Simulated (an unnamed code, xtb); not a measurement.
One start, two levels: Ti(OH)4, ligands placed rigidly round Ti1: square pyramidal cap.

```xyz
9

Ti     0.1374     0.5046     0.5524
O     -0.1700     1.1766    -1.0044
H     -0.5048     1.9560    -1.4509
O     -1.5745     0.2962     0.4591
H     -2.0867    -0.4849     0.2294
O     -0.0067    -1.1385     1.1107
H      0.4399    -1.8866     0.7016
O      1.4078    -0.2488    -0.3678
H      2.3574    -0.1749    -0.2301
```
Charge 0, spin multiplicity 3.

With GFN2-xTB (xtb 6.7.1) the first stationary point (minimum) lies 48.4 kcal/mol below the start; the intended bonds are there, in a shape that is four-coordinate with largest angles of 140° and 140°; point group C2.

Q: What does PBE0/def2-TZVP, unrestricted as run in the unnamed code give from the same start?

A: The same connectivity: the first stationary point (first-order saddle, 87i cm⁻¹; C1, four-coordinate with largest angles of 125° and 115°) lies 88.4 kcal/mol below the start; after following the imaginary mode down by a further 0.03 kcal/mol, the intended bonds are there, in a shape that is four-coordinate with largest angles of 124° and 115°; point group C1.
Bond lengths (Å): Ti1–O2 2.020, Ti1–O4 2.018, Ti1–O6 1.806, Ti1–O8 1.799, O2–H3 0.964, O4–H5 0.964, O6–H7 0.953, O8–H9 0.952; angles (°): O2–Ti1–O4 63.8, O2–Ti1–O6 114.2, O2–Ti1–O8 113.0, O4–Ti1–O6 111.4, O4–Ti1–O8 115.2, O6–Ti1–O8 124.1, Ti1–O2–H3 116.8, Ti1–O4–H5 116.2, Ti1–O6–H7 156.3, Ti1–O8–H9 167.2. The multiplicity was held at 3; other spin states were not compared, and one may lie lower.
GFN2-xTB: This xTB method has no spin polarisation; the multiplicity only sets the occupations.
PBE0: <S²> = 2.01. Bonds are judged by distance (1.2 times the sum of covalent radii, 1.32 for bridging hydrogen, 1.5 where pieces are held stiffly; atoms across a flat four-ring of two O, N, S or halogen bridges, and doubly bridged s-block atoms, are not joined).
